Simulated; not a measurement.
Reaction (ligand exchange at the Si–S bond): `CCS[SiH2]C` + `S[SiH2]Cl` → `C[SiH2]S[SiH2]Cl` + `CCS`

Program: an electronic-structure code. Geometries: PBE0-D4/def2-TZVP. ΔE: electronic, gas phase. CBS: MP2 limit from def2 TZ/QZ plus the TZ coupled-cluster correction, frozen cores. Functionals use def2-TZVPP. B3LYP here is the variant with VWN-RPA as its local correlation; programs differ in this. Each species was taken in one conformer, which may not be the lowest.

| level | ΔE (kcal/mol) | difference from CCSD(T)/CBS |
| --- | --- | --- |
| PBE-D4 | -1.3 | 0.3 |
| r2SCAN-D4 | -1.4 | 0.2 |
| PBE0-D4 | -1.6 | 0.0 |
| B3LYP-D4 | -1.1 | 0.5 |
| ωB97X-V | -1.5 | 0.1 |
| ωB97M-V | -1.7 | -0.1 |
| B2PLYP | -1.2 | 0.4 |
| PBE | -1.1 | 0.5 |
| MP2/def2-TZVPP | -1.8 | -0.2 |
| SCS-MP2/def2-TZVPP | -1.6 | 0.0 |
| CCSD(T)/def2-TZVPP | -1.5 | 0.1 |
| MP2/def2-QZVPP | -1.9 | -0.3 |
| SCS-MP2/def2-QZVPP | -1.7 | -0.1 |
| HF/CBS(def2) | -1.4 | 0.2 |
| MP2/CBS(def2) | -2.0 | -0.4 |
| CCSD/CBS(def2) | -1.6 | 0.0 |
| CCSD(T)/CBS | -1.6 | 0 |

Largest T1 diagnostic among the species: 0.010.

CCSD(T)/CBS has its own doubt, a few kJ/mol and more with outer-core shells, so smaller differences from it don't rank the levels.

Wall times of runs on species here: PBE0-D4/def2-TZVP vibrational analysis (2 runs), 44 to 50 s each. They ran on 2 to 4 threads of Intel Xeon Platinum 8259CL (where recorded). Some shared hosts; development build.
